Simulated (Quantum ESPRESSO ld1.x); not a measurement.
The run below uses ld1.x (Quantum ESPRESSO 7.5).

```
 &input
    zed=103.0,
    iswitch=1,
    rel=1,
    lsd=1,
    dft='PW',
    config='[Hg] 5f14 6p5 7s2 7p2',
    verbosity='high',
    prefix='ld1',
    max_out_wfc=37,
    file_charge='ld1.rho',
 /
```

Command: `OMP_NUM_THREADS=1 ld1.x < ld1.in > ld1.out`

It prints (banner and zero overlaps left out):

```
     Program LD1 v.7.5 starts

     --------------------------- All-electron run ----------------------------

     scalar relativistic calculation

     atomic number is103.00
     dft =PW   lsd =1 sic =0 latt =0  beta=0.20 tr2=1.0E-14
     Exchange-correlation= PW
                           (   1   4   0   0   0   0   0)
     mesh =2155 r(mesh) =  99.21319 a.u. xmin = -8.00 dx = 0.00800
     1 Ry =  13.60569312 eV, c = 137.03599908

     n l     nl                  e(Ry)          e(Ha)          e(eV)
     1 0     1S 1( 1.00)  -11336.984897820   -5668.492448910-154247.5374598
     2 0     2S 1( 1.00)   -2218.764040801   -1109.382020401 -30187.8226515
     2 1     2P 1( 3.00)   -1751.539180184    -875.769590092 -23830.9045785
     3 0     3S 1( 1.00)    -579.920211641    -289.960105820  -7890.2164354
     3 1     3P 1( 3.00)    -453.658595953    -226.829297977  -6172.3396391
     4 0     4S 1( 1.00)    -157.454592250     -78.727296125  -2142.2788630
     4 1     4P 1( 3.00)    -116.501215741     -58.250607870  -1585.0797898
     3 2     3D 1( 5.00)    -364.229969561    -182.114984780  -4955.6011920
     5 0     5S 1( 1.00)     -37.391072980     -18.695536490   -508.7314645
     5 1     5P 1( 3.00)     -24.108407690     -12.054203845   -328.0115967
     4 2     4D 1( 5.00)     -82.441454534     -41.220727267  -1121.6731310
     6 0     6S 1( 1.00)      -5.898782708      -2.949391354    -80.2570273
     5 2     5D 1( 5.00)     -12.261614070      -6.130807035   -166.8277582
     4 3     4F 1( 7.00)     -48.640138163     -24.320069081   -661.7827933
     5 3     5F 1( 7.00)      -1.517404737      -0.758702369    -20.6453432
     6 1     6P 1( 3.00)      -2.809421853      -1.404710927    -38.2241316
     7 0     7S 1( 1.00)      -0.672236610      -0.336118305     -9.1462450
     7 1     7P 1( 2.00)      -0.233221372      -0.116610686     -3.1731384
     1 0     1S 2( 1.00)  -11336.979978566   -5668.489989283-154247.4705299
     2 0     2S 2( 1.00)   -2218.761186630   -1109.380593315 -30187.7838185
     2 1     2P 2( 3.00)   -1751.535422267    -875.767711134 -23830.8534494
     3 0     3S 2( 1.00)    -579.917684584    -289.958842292  -7890.1820530
     3 1     3P 2( 3.00)    -453.655933877    -226.827966938  -6172.3034198
     4 0     4S 2( 1.00)    -157.450614194     -78.725307097  -2142.2247387
     4 1     4P 2( 3.00)    -116.496936090     -58.248468045  -1585.0215622
     3 2     3D 2( 5.00)    -364.227373342    -182.113686671  -4955.5658687
     5 0     5S 2( 1.00)     -37.383310466     -18.691655233   -508.6258501
     5 1     5P 2( 3.00)     -24.100351988     -12.050175994   -327.9019933
     4 2     4D 2( 5.00)     -82.436962923     -41.218481461  -1121.6120195
     6 0     6S 2( 1.00)      -5.852692767      -2.926346384    -79.6299417
     5 2     5D 2( 5.00)     -12.249762058      -6.124881029   -166.6665034
     4 3     4F 2( 7.00)     -48.635920997     -24.317960499   -661.7254158
     5 3     5F 2( 7.00)      -1.489022318      -0.744511159    -20.2591807
     6 1     6P 2( 2.00)      -2.755463975      -1.377731987    -37.4899973
     7 0     7S 2( 1.00)      -0.613801547      -0.306900773     -8.3511955
     7 1     7P 2( 0.00)      -0.173769909      -0.086884954     -2.3642601

     final scf error:  4.0E-15 reached in  28 iterations

     Etot =  -75059.929290 Ry,  -37529.964645 Ha,-1021242.363759 eV
     Total magnetization:    3.00 Bohr mag.

     Ekin =   94014.705515 Ry,   47007.352757 Ha, 1279135.232285 eV
     Encl = -195321.758300 Ry,  -97660.879150 Ha,-2657487.903675 eV
     Eh   =   27376.324360 Ry,   13688.162180 Ha,  372473.868075 eV
     Exc  =   -1129.200865 Ry,    -564.600433 Ha,  -15363.560445 eV
```

Run on one thread of a shared host, so times are rough (Intel(R) Xeon(R) Processor @ 2.60GHz): 0.69 s of CPU time, 1.7 s wall, 28 iterations on 2155 mesh points.
